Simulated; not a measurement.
Problem. The mean radii <r> (bohr) of the occupied orbitals of an atom or ion are listed with their occupations. Method: scalar-relativistic Kohn-Sham, PBEsol, spin-unpolarised, spherical densities, point nucleus; computed with a radial shooting solver on a logarithmic mesh with Libxc functionals.

| orbital | occ. | <r> |
|---|---|---|
| 1s | 2 | 0.01177 |
| 2s | 2 | 0.04939 |
| 2p | 6 | 0.04751 |
| 3s | 2 | 0.1279 |
| 3p | 6 | 0.1346 |
| 3d | 10 | 0.1231 |
| 4s | 2 | 0.2744 |
| 4p | 6 | 0.3004 |
| 4d | 10 | 0.3103 |
| 4f | 14 | 0.2995 |
| 5s | 2 | 0.5550 |
| 5p | 6 | 0.6320 |
| 5d | 10 | 0.7295 |
| 6s | 2 | 1.226 |
| 6p | 6 | 1.582 |
| 5f | 13 | 1.085 |
| 7s | 1 | 3.432 |

Name the element and its charge.

Solution. Z = 101, mendelevium, charge +1: Md+ in [Rn] 5f13 7s1. The 1s radius gives Z: for a bare nucleus <r> = (2 gamma + 1)/(2Z) with gamma = sqrt(1 - (Z/c)^2), 0.01164 bohr for Z = 101, and screening makes it slightly larger (0.01177 here). The occupations add up to 100, and the charge is Z minus that.

Time and hardware: the calculation behind this took 0.33 s on one thread (processor not recorded).
